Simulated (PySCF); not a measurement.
**Question.** What does the PBE0-D3(BJ)/def2-SVP structure of ReOMe4, `[CH3][Re]([CH3])([CH3])([CH3])=[O]` [radical] look like in three dimensions? (Doublet state.)

**Answer.** 
Z-matrix in Å and degrees, rows numbered from 1:
```
Re
O   1  1.6822
C   1  2.1196  2  112.82
H   3  1.1016  1  109.06  2   -52.11
H   3  1.1021  1  110.44  2  -170.59
H   3  1.1004  1  111.75  2    68.51
C   1  2.1195  2  112.84  3   -90.01
H   7  1.1021  1  110.38  2  -170.90
H   7  1.1004  1  111.71  2    68.27
H   7  1.1015  1  109.14  2   -52.38
C   1  2.1197  2  112.77  3   179.98
H  11  1.1004  1  111.78  2    68.79
H  11  1.1016  1  108.97  2   -51.78
H  11  1.1020  1  110.49  2  -170.23
C   1  2.1196  2  112.82  3    90.04
H  15  1.1004  1  111.69  2    68.14
H  15  1.1015  1  109.12  2   -52.49
H  15  1.1021  1  110.42  2  -171.02
```

All 4 C–Re bonds measure 2.120 Å. Of the pairs four or more bonds apart, H10···H12 is among the closest relative to their van der Waals radii: 2.30 Å, 96 % of the sum of Bondi's values. Re1 (rhenium bonded to 4 C and O) has τ5 = (β − α)/60° = 0.00 from the two widest angles, 134.4° and 134.3° (0 for a square pyramid, 1 for a trigonal bipyramid).

Method: PBE0-D3(BJ)/def2-SVP geometry optimisation, gas phase, def2 core potentials past Kr (PySCF).

Point group: C4 (tolerance 0.08 Å). No PBE0-D3(BJ)/def2-SVP frequencies stand behind this structure, so it isn't proved a minimum. ⟨S²⟩ = 0.759 (exact for a doublet: 0.75).

Neither the SCF state along the optimisation nor the shape of the open-shell metal species was proved the lowest: other solutions of the same spin, or a structure of lower symmetry, can lie below.

Time and hardware: the PBE0-D3(BJ)/def2-SVP geometry optimisation behind this (18 atoms in its input) took 3.8 min of wall time on one thread (processor not recorded).
